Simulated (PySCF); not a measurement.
**Trend along the halogens: MTe cations**

MP2 with double-zeta basis sets in PySCF, for the lowest determinant that a PBE0 search found; no spin–orbit coupling. De refers to high-spin ground-configuration atoms (the charge goes to the atom of lower measured ionisation energy or higher electron affinity, which is not always the lowest computed limit).

```json
{"M": "Br", "basis": "def2-SVP", "reference, frozen orbitals": "UHF, 13", "charged atom": "Te+", "state (unpaired electrons)": "triplet (π ↑↑)", "Re (Å)": "2.407", "ωe (cm⁻¹)": "317", "De (eV)": "1.83"}
{"M": "I", "basis": "def2-SVP", "reference, frozen orbitals": "UHF, 8", "charged atom": "Te+", "state (unpaired electrons)": "triplet (π ↑↑)", "Re (Å)": "2.586", "ωe (cm⁻¹)": "261", "De (eV)": "1.71"}
{"M": "At", "basis": "def2-SVP", "reference, frozen orbitals": "UHF, 8", "charged atom": "Te+", "state (unpaired electrons)": "triplet (π ↑↑)", "Re (Å)": "2.675", "ωe (cm⁻¹)": "226", "De (eV)": "n/a"}
```

The shortest bond is that of TeBr⁺ (2.407 Å), the longest that of TeAt⁺ (2.675 Å).

Down a group the atoms grow and get heavier, so bonds lengthen and wavenumbers fall; this series shows no clear exception.

Correlated steps freeze the inner cores (8 to 13 orbitals); shallow outer-core shells are correlated. Correlated levels converge slowly with the basis: in double zeta they bind strong bonds too weakly, by up to about 1 eV, and carry superposition errors of some tenths. Spin–orbit coupling is left out, which matters for elements this heavy, above all for dissociation energies. For an ion De counts to the pair picked by the measured ionisation energies or electron affinities, which need not be the lowest pair at this level. States were picked by a PBE0 search and need not be the measured ground states.
